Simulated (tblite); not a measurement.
C4H11As, charge -1, doublet, at the geometry of the source list (a state made from the parent by changing its charge; the spin is typed, not shown lowest); GFN1-xTB with ALPB(water) (tblite).

Here is a job for tblite.
```
$ tblite run mol.xyz --method gfn1 --charge -1 --spin 1 --alpb water --json tblite.json --no-restart

# file mol.xyz
16

C     -0.08740000     1.16880000     0.76160000
C      0.00820000    -0.09490000    -0.08360000
C     -0.10500000    -1.32450000     0.81330000
C     -1.10940000    -0.10710000    -1.12230000
As     1.77300000    -0.19690000    -1.06620000
H     -1.03760000     1.20090000     1.29690000
H     -0.02260000     2.05890000     0.13380000
H      0.71770000     1.20280000     1.49660000
H     -0.02570000    -2.24060000     0.22260000
H     -1.05540000    -1.33510000     1.34390000
H      0.69840000    -1.32720000     1.55240000
H     -1.06060000    -1.01630000    -1.72710000
H     -1.01950000     0.75420000    -1.78950000
H     -2.08880000    -0.06700000    -0.64170000
H      1.81890000     1.27520000    -1.36110000
H      2.59580000     0.04890000     0.17040000
```

The log (banner, timings and long lists left out):

```
xTB calculator
 | screened Coulomb repulsion
 | Coulomb electrostatics
 |  * isotropic Klopman-Ohno-Mataga-Nishimoto electrostatics
 |  * onsite third-order electrostatics
 | DFT-D3(BJ) dispersion correction
 | Interactions (3)
 | [1] alpb/gbsa reaction field model
 | [2] cds contribution to solvation
 | [3] empirical free energy shift and standard state/solvent correction

halogen bonding energy    0.0000000000000E+00 Eh
repulsion energy          1.9986692752455E-01 Eh
dispersion energy        -6.6251941497408E-03 Eh
interaction energy        5.3932384172613E-04 Eh
number of electrons       3.3000000000000E+01 e
integral cutoff           3.1748705921966E+01 bohr

------------------------------------------------------------
  cycle        total energy    energy error   density error
------------------------------------------------------------
      1     -16.89875282557  -1.7092534E+01   4.9189979E-01
      2     -16.88534000362   1.3412822E-02   3.0202544E-01
      3     -16.28978508256   5.9555492E-01   2.3516602E-01
      4     -16.91547402697  -6.2568894E-01   1.1242879E-02
      5     -16.91558327572  -1.0924875E-04   5.4641101E-03
      6     -16.91576364131  -1.8036559E-04   1.3164266E-03
      7     -16.91576641598  -2.7746696E-06   5.5815367E-04
      8     -16.91576714997  -7.3398902E-07   3.3854184E-04
      9     -16.91576830603  -1.1560589E-06   2.3449811E-05
     10     -16.91576830933  -3.2994478E-09   7.0454407E-06
------------------------------------------------------------

electronic energy        -1.7109549366543E+01 Eh
total energy             -1.6915768309326E+01 Eh

Post processing:
 | Mayer-Wiberg bond orders

[Info] JSON dump of results written to 'tblite.json'
```
